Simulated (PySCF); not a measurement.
C2H7NOSi2, SMILES N1C[SiH2]OC=1[SiH3]. Heavy atoms are numbered as in [SiH3:1][C:2]1=[N:3][CH2:4][SiH2:5][O:6]1. Hydrogens are named by the atom that carries them.

Coordinates come from a PBE0-D3(BJ)/def2-SVP optimisation. The structure was generated by enumeration, and PubChem lists no compound with its InChIKey, so it may never have been made. One conformer was computed; it need not be the lowest.

Level of theory: PBE/def2-TZVP run with PySCF.

ESP charges are fitted to the potential on shells at 1.4 to 2.0 van der Waals radii. Atomic charges (e), one atom of each kind:

```
atom        ESP fit  meta-Löwdin
----------  -------  -----------
Si1 (SiH3)    -0.03         0.43
C2              [?]         0.09
N3              [?]        -0.27
C4 (CH2)      -0.09        -0.36
Si5 (SiH2)     0.33         0.75
O6            -0.39        -0.53
H on Si1      -0.01        -0.07
H on C4         [?]         0.14
H on Si5        [?]        -0.09
```

Task: Fill in the missing entries. (Estimate from the structure and the level; the computed values follow.)

Result: 
- C2, ESP fit: 0.64
- N3, ESP fit: -0.55
- H on C4, ESP fit: 0.11
- H on Si5, ESP fit: -0.05

Computed Mayer and Wiberg (Löwdin basis) orders of the bonds:
```
bond    Mayer  Wiberg
------  -----  ------
Si1–C2   0.94    1.07
C2–N3    1.88    2.20
N3–C4    0.99    1.32
C4–Si5   1.01    1.12
C2–O6    1.09    1.63
Si5–O6   1.04    1.33
```
